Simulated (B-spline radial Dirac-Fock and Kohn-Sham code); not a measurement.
## Widths and yields of inner-shell holes in Lr²⁺

System: the Lr²⁺ ion in the configuration [Rn] 5f14 7s1.

The computed values come from an atomic code on a B-spline grid: a relativistic independent-particle model: LDA orbitals of the hole state, radiative multipoles to third order, Auger rates from the Coulomb interaction with a continuum orbital, Dirac-Fock energies.

Partial widths are in eV. Coster-Kronig decay leaves a hole in the same principal shell; its rates are the weakest part of the model, often 1.5 to 2.5 times too large and more for N holes. Holes without an open Auger channel, or with an unreliable SCF state, are not listed.

```
hole  radiative  Auger  Coster-Kronig  total  fluorescence yield  lifetime (fs)
   K        142   2.60              0    145               0.982        0.00455
  L1       4.45   2.41           11.5   18.4               0.242         0.0358
  L2       7.44   3.17           2.59   13.2               0.564         0.0499
  L3       6.05   5.23              0   11.3               0.536         0.0584
  M1      0.239   1.94           19.2   21.4              0.0112         0.0307
  M2      0.244   2.02           14.9   17.2              0.0142         0.0383
  M3      0.276   3.13           9.43   12.8              0.0215         0.0513
  M4      0.390   4.36          0.540   5.29              0.0738          0.125
  M5      0.354   4.72              0   5.07              0.0697          0.130
  N1     0.0176  0.681           14.6   15.3             0.00115         0.0430
  N2     0.0205  0.724           12.2   13.0             0.00158         0.0507
  N3     0.0133  0.851           9.11   9.97             0.00133         0.0660
  N4    0.00975   1.01           5.50   6.52             0.00150          0.101
  N5    0.00764   1.15           5.05   6.21             0.00123          0.106
  N6   0.000334   1.06              0   1.06            0.000315          0.622
  N7   0.000291   1.12              0   1.12            0.000259          0.586
```
